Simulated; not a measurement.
CH$_{9}$NSSi$_{2}$, SMILES `C[SiH](S)N[SiH3]`, relaxed with RKS PBE0-D4/def2-TZVP from a PBE-D4/def2-SVP geometry. The force threshold is 0.005 eV/Å; the program also tests the step.

Total charge 0; spin multiplicity 1.

Start:

```xyz
14

C    -0.583    1.695    0.223
Si    0.752    0.495    0.782
S     0.615    0.025    2.897
N     0.666   -0.983   -0.157
Si   -0.209   -1.399   -1.619
H    -0.543    2.596    0.865
H    -1.594    1.252    0.311
H    -0.434    2.012   -0.830
H     2.107    1.148    0.720
H    -0.608   -0.570    2.782
H     1.289   -1.720    0.197
H     0.691   -1.567   -2.820
H    -1.185   -0.293   -1.906
H    -0.964   -2.692   -1.445
```

(1) By how much does the energy fall, and how many steps does the optimiser take? (Estimate.)

(2) Which bonds change most? (An estimate is asked.)

(3) Give the relaxed structure. (An estimate is asked.)

## Answers

(1) The program gave: 1.91 kcal/mol, in 47 steps, 7 of them rejected.

(2) The program gave: Si2–N4 from 1.754 to 1.722 Å; Si2–S3 from 2.171 to 2.144 Å; N4–Si5 from 1.754 to 1.728 Å; Si5–H12 from 1.510 to 1.487 Å.

(3) The calculation gave: 
```xyz
14

C    -0.334    1.688    0.057
Si    0.788    0.415    0.817
S     0.372    0.087    2.895
N     0.639   -1.036   -0.097
Si   -0.339   -1.356   -1.485
H    -0.251    2.628    0.607
H    -1.379    1.370    0.091
H    -0.066    1.878   -0.986
H     2.193    0.898    0.872
H    -0.884   -0.343    2.687
H     1.146   -1.834    0.260
H    -0.042   -0.409   -2.593
H    -1.795   -1.244   -1.193
H    -0.046   -2.743   -1.931
```

Wall time of a run on this molecule (14 atoms): PBE0-D4/def2-TZVP relaxation, 82 s. It ran on one NVIDIA H100 GPU, with 2 threads of AMD EPYC 7R13. The host and GPU were shared, and the program was a development build.
